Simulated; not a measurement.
Problem. Md54+, 47 electrons, occupied as [Kr] 4d10 4f1 (the NIST ground configuration). Method: Dirac Kohn-Sham, PBE, spin-unpolarised, spherical densities, finite nucleus; open shells fill j = l - 1/2 first; Fermi nuclear charge, rms radius 5.89 fm (estimated from 0.836 A^(1/3) + 0.57 fm); computed with a radial shooting solver on a logarithmic mesh with Libxc functionals. Some entries of the table are withheld. Estimate them.

| orbital | occ. | eigenvalue (hartree) | r(max) (bohr) |
|---|---|---|---|
| 1s1/2 | 2 | -5457.911 | 0.006778 |
| 2s1/2 | 2 | -1138.810 | 0.04183 |
| 2p1/2 | 2 | -1106.737 | (1) |
| 2p3/2 | 4 | -880.3918 | (2) |
| 3s1/2 | 2 | -368.9494 | 0.1185 |
| 3p1/2 | 2 | (3) | 0.1089 |
| 3p3/2 | 4 | (4) | 0.1286 |
| 3d3/2 | 4 | (5) | 0.09812 |
| 3d5/2 | 6 | (6) | 0.1032 |
| 4s1/2 | 2 | -162.3321 | 0.2553 |
| 4p1/2 | 2 | (7) | 0.2495 |
| 4p3/2 | 4 | (8) | 0.2820 |
| 4d3/2 | 4 | (9) | 0.2657 |
| 4d5/2 | 6 | (10) | 0.2742 |
| 4f5/2 | 1 | -112.1657 | 0.2202 |
| 4f7/2 | 0 | -111.1319 | 0.2236 |
| 5s1/2 | 0 | -90.09329 | 0.4676 |
| 5p1/2 | 0 | -86.82550 | 0.4678 |
| 5p3/2 | 0 | -79.72412 | 0.5141 |

Solution. 
(1) 2p1/2 r(max) (bohr): 0.02891
(2) 2p3/2 r(max) (bohr): 0.03909
(3) 3p1/2 eigenvalue (hartree): -354.1495
(4) 3p3/2 eigenvalue (hartree): -299.8698
(5) 3d3/2 eigenvalue (hartree): -276.9645
(6) 3d5/2 eigenvalue (hartree): -266.5844
(7) 4p1/2 eigenvalue (hartree): -155.5348
(8) 4p3/2 eigenvalue (hartree): -138.3133
(9) 4d3/2 eigenvalue (hartree): -127.8962
(10) 4d5/2 eigenvalue (hartree): -124.6171

Run time: the calculation behind this took 0.1 s of wall time on one thread (processor not recorded).
